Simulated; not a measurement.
C$_{2}$H$_{7}$AlS, relaxed with RKS PBE-D4/def2-SVP from a rough embedded geometry. The force threshold is 0.03 eV/Å; the program also tests the step.

Total charge 0; spin multiplicity 1. The bonds changed during the relaxation, so this is another structure than the one it started from.

Start:

```xyz
11

C    -0.769    1.208   -1.030
S     0.896    1.179   -0.454
C     0.924   -0.633   -0.182
Al    0.252   -1.014    1.653
H    -1.075    2.261   -1.324
H    -1.517    0.850   -0.320
H    -0.875    0.631   -1.993
H     2.038   -0.922   -0.166
H     0.382   -1.138   -0.925
H     1.096   -1.735    2.761
H    -1.351   -0.686    1.980
```

```tsv
step	energy (eV)	largest force (eV/Å)	largest move (Å)
1	-19601.0385	3.218	0.000
2	-19601.3552	0.730	0.184
3	-19601.4649	0.770	0.177
4	-19601.5575	0.797	0.196
5	-19601.6128	0.137	0.195
6	-19601.6353	0.092	0.200
7	-19601.6403	0.124	0.121
8	-19601.6434	0.055	0.056
9	-19601.6450	0.023	0.028
```

End:

```xyz
11

C    -0.784    1.201   -0.928
S     0.815    0.897   -0.104
C     0.939   -0.970   -0.254
Al    0.181   -0.831    1.570
H    -1.050    2.258   -0.741
H    -1.574    0.545   -0.516
H    -0.673    1.034   -2.017
H     2.011   -1.212   -0.388
H     0.366   -1.300   -1.141
H     1.185   -0.849    2.815
H    -1.415   -0.774    1.704
```

Run time 9 s (4 threads of a server CPU on a shared host); peak host memory 0.16 GiB.
